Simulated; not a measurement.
Reactions of `[SiH2]1[SiH2][SiH2]1`.

Computed with an electronic-structure code on PBE0-D4/def2-TZVP structures; ΔE is electronic, products minus reactants. CBS: MP2 limit from def2 TZ/QZ plus the TZ coupled-cluster correction, frozen cores. This one scheme is used for every species, atoms too. Functionals use def2-TZVPP. B3LYP here is the variant with VWN-RPA as its local correlation; programs differ in this. No spin–orbit coupling; open shells (•) take unrestricted orbitals. Spin–orbit coupling would lower the free atoms: a little for Si. Each species was taken in one conformer, which may not be the lowest.

| reaction | CCSD(T)/CBS(def2) (eV) |
| --- | --- |
| `[SiH2]1[SiH2][SiH2]1` → 6 H• + 3 Si• | 26.05 |
| `[SiH2]1[SiH2][SiH2]1` + `O[SiH]([SiH3])S` → `O[SiH]1[SiH2][SiH2]1` + `[SiH3][SiH2]S` | ? |
| `[SiH2]1[SiH2][SiH2]1` + `C#CCO` → `OC[SiH]1[SiH2][SiH2]1` + acetylene | -0.01 |
| `[SiH2]1[SiH2][SiH2]1` + `OBCF` → `F[SiH]1[SiH2][SiH2]1` + `CBO` | -2.22 |
| `[SiH2]1[SiH2][SiH2]1` + `C#[C][Al]([CH3])[F]` → `C[SiH]1[SiH2][SiH2]1` + `C#[C][AlH][F]` | ? |
| `[SiH2]1[SiH2][SiH2]1` + `C=C(F)Cl` → `Cl[SiH]1[SiH2][SiH2]1` + `C=CF` | -1.50 |

Task: Fill in the missing values. (An estimate is asked.)

Result: the program gave: `[SiH2]1[SiH2][SiH2]1` + `O[SiH]([SiH3])S` → `O[SiH]1[SiH2][SiH2]1` + `[SiH3][SiH2]S`: +0.27 eV; `[SiH2]1[SiH2][SiH2]1` + `C#[C][Al]([CH3])[F]` → `C[SiH]1[SiH2][SiH2]1` + `C#[C][AlH][F]`: +0.11 eV.

Largest T1 diagnostic: 0.015, for `[SiH2]1[SiH2][SiH2]1`.

Wall-clock times of runs on species here (4 to 13 atoms): PBE0-D4/def2-TZVPP single point (16 runs), 0.4 to 7.5 s each; PBE0-D4/def2-TZVP relaxation (16 runs), 2.4 to 51 s each; CCSD(T)/def2-TZVPP single point (16 runs), 1.1 s to 7.7 min each; PBE0-D4/def2-TZVP vibrational analysis (15 runs), 6 s to 5.9 min each. They ran on 2 to 4 threads of various AMD EPYC and Arm Neoverse processors (where recorded). Some hosts were shared with other jobs. The program was a development build.
